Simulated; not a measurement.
```yaml
crystal:
  periodic: [false, false, false]
  atoms:
    - {symbol: Mo, position_ang: [1.125939, 0.014404, 0.004965]}
    - {symbol: Br, position_ang: [0.995973, -0.049212, 2.607350]}
    - {symbol: Br, position_ang: [0.961856, 0.022716, -2.573451]}
    - {symbol: Br, position_ang: [3.615766, -0.014128, -0.000308]}
    - {symbol: N, position_ang: [-1.148173, -0.018391, -0.053394]}
    - {symbol: C, position_ang: [-1.830227, 0.848088, -0.815714]}
    - {symbol: C, position_ang: [-3.221217, 0.884421, -0.847023]}
    - {symbol: C, position_ang: [-3.934334, 0.042116, -0.023381]}
    - {symbol: C, position_ang: [-3.179958, -0.901123, 0.831303]}
    - {symbol: C, position_ang: [-1.829784, -0.862629, 0.789054]}
    - {symbol: H, position_ang: [-1.179839, 1.487642, -1.488753]}
    - {symbol: H, position_ang: [-3.668911, 1.525020, -1.512195]}
    - {symbol: H, position_ang: [-5.016202, 0.013580, 0.026957]}
    - {symbol: H, position_ang: [-3.714409, -1.496342, 1.498969]}
    - {symbol: H, position_ang: [-1.216725, -1.450748, 1.479718]}
    - {symbol: N, position_ang: [1.081440, 2.210281, 0.049536]}
    - {symbol: C, position_ang: [0.281442, 2.901194, 0.852403]}
    - {symbol: C, position_ang: [0.246027, 4.272007, 0.864328]}
    - {symbol: C, position_ang: [1.011005, 4.989153, -0.021326]}
    - {symbol: C, position_ang: [1.910155, 4.214636, -0.871620]}
    - {symbol: C, position_ang: [1.938414, 2.891700, -0.835013]}
    - {symbol: H, position_ang: [-0.413067, 2.276034, 1.522574]}
    - {symbol: H, position_ang: [-0.428501, 4.813169, 1.558233]}
    - {symbol: H, position_ang: [1.081872, 6.117742, -0.015638]}
    - {symbol: H, position_ang: [2.540259, 4.772327, -1.627586]}
    - {symbol: H, position_ang: [2.473647, 2.240462, -1.449027]}
    - {symbol: N, position_ang: [1.042358, -2.201066, 0.039861]}
    - {symbol: C, position_ang: [0.251241, -2.912942, -0.880475]}
    - {symbol: C, position_ang: [0.175977, -4.294427, -0.859120]}
    - {symbol: C, position_ang: [0.998842, -5.023375, 0.003164]}
    - {symbol: C, position_ang: [1.901983, -4.284086, 0.814666]}
    - {symbol: C, position_ang: [1.839026, -2.886015, 0.857376]}
    - {symbol: H, position_ang: [-0.432635, -2.285777, -1.547582]}
    - {symbol: H, position_ang: [-0.487669, -4.762722, -1.582785]}
    - {symbol: H, position_ang: [0.959103, -6.092299, 0.005329]}
    - {symbol: H, position_ang: [2.484128, -4.773550, 1.597461]}
    - {symbol: H, position_ang: [2.480388, -2.290896, 1.492395]}
basis:
  gaussian: {orbitals: def2-SVPD, fitting: {mean_field: def2-universal-jkfit}}
magnetization: {spin_polarized: true, initial_magnetization: 3}
hamiltonian: {xc: {name: BLYP}}
```

```sh
$ dft run in.yaml --threads 2 --pin off --events-out ev --progress --plain --max-ram 32768MiB --backend cuda --devices 0, --max-vram 18GiB
```

It prints (some lines left out):

```
Functional definition: BLYP
2679 factors; integrals over basis functions are off by at most 2.3e-1 eV
mean field evaluation 1: about -232174.4334 eV, gradient 9.1e1 eV
mean field evaluation 2: about -231516.1169 eV, gradient 3.2e2 eV
mean field evaluation 4: about -232107.1153 eV, gradient 1.4e2 eV
mean field evaluation 8: about -232223.0340 eV, gradient 5.4e-1 eV
mean field evaluation 16: about -232219.0585 eV, gradient 1.7e1 eV
mean field evaluation 32: about -232221.2695 eV, gradient 3.4e0 eV
mean field -232223.04066520 eV, -8534.0393380157 hartree, gradient 1.6e-5 eV, S^2 3.765128; 4 other end points of the search recorded, 0 dependent functions left out
reference -232223.04133046 eV, -8534.0393624636 hartree; 124, 121 occupied and 513, 516 virtual orbitals, 2679 factors
Total energy: -232223.04133046 eV, -8534.0393624636 hartree
```

It took 33 s on 2 threads of AMD EPYC 7R13 on a shared host and a share (18 GiB) of an NVIDIA H100 80GB HBM3, peak host memory 1.4 GiB.

In the def2 sets Mo takes a core potential; there is no spin–orbit coupling.
